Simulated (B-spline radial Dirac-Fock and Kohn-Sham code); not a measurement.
**Two-hole binding energies of Es⁷⁹⁺**

System: the Es⁷⁹⁺ ion in the configuration [Ar] 3d2.

Method: Dirac-Fock ΔSCF + Breit + QED. Computed with a radial finite-basis atomic code. U is the two-hole binding energy less the two single-hole energies, the effective repulsion of the holes after relaxation. Each two-hole energy is an average over J within one jj subconfiguration.

```
          holes  E(a) (eV)  E(b) (eV)  E(ab) (eV)  U (eV)
           1s⁻²   145432.3   145432.3    293337.4  2472.7
   1s⁻¹ 2p1/2⁻¹   145432.3    32747.5    179041.8   861.9
   1s⁻¹ 3p1/2⁻¹   145432.3    12674.6    158443.1   336.2
   1s⁻¹ 3p3/2⁻¹   145432.3    11206.8    156910.2   271.1
           2s⁻²    33613.0    33613.0           ?       ?
        2p1/2⁻²    32747.5    32747.5     66112.6   617.6
   2s⁻¹ 2p3/2⁻¹    33613.0    27187.5     61220.9   420.4
   2s⁻¹ 3p1/2⁻¹    33613.0    12674.6     46549.7   262.1
   2p1/2⁻¹ 3s⁻¹    32747.5    13031.9     46031.7   252.3
   2s⁻¹ 3p3/2⁻¹    33613.0    11206.8     45052.8   233.0
2p1/2⁻¹ 3p3/2⁻¹    32747.5    11206.8     44198.2   243.9
   2p3/2⁻¹ 3s⁻¹    27187.5    13031.9     40460.8   241.4
        3p1/2⁻²    12674.6    12674.6     25557.3   208.0
        3p3/2⁻²    11206.8    11206.8     22588.6   175.1
```

Question: Give the missing two-hole energy and U.

Answer: E(ab) = 67708.0 eV and U = 482.0 eV.
